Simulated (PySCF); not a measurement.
Precursor series Ti CH3-H. All species are isolated molecules in the gas phase.

The HOMO–LUMO gap from two functionals at the same geometries (PBE-D3(BJ)/def2-SVP), both in PySCF: PBE-D3(BJ)/def2-TZVP and B3LYP-D3(BJ)/def2-TZVP. B3LYP has the VWN-RPA correlation part, as in Gaussian. 

| species | B3LYP-D3(BJ)/def2-TZVP (eV) |
|---|---|
| 0 of 4 CH3 replaced by H | 5.63 |
| 1 of 4 CH3 replaced by H | 5.62 |
| 3 of 4 CH3 replaced by H ([Ti(CH3)(H)3]) | 5.41 |
| 4 of 4 CH3 replaced by H | 5.39 |

Problem. What does PBE-D3(BJ)/def2-TZVP give for each?

Solution. 
- 0 of 4 CH3 replaced by H: 3.49
- 1 of 4 CH3 replaced by H: 3.45
- 3 of 4 CH3 replaced by H ([Ti(CH3)(H)3]): 3.24
- 4 of 4 CH3 replaced by H: 3.11
Over these rows, drawn at random from the members with no instability flagged (it was tested for open shells, ions and some series alone), PBE minus B3LYP-D3(BJ): mean -2.19 eV, from -2.28 eV to -2.14 eV.
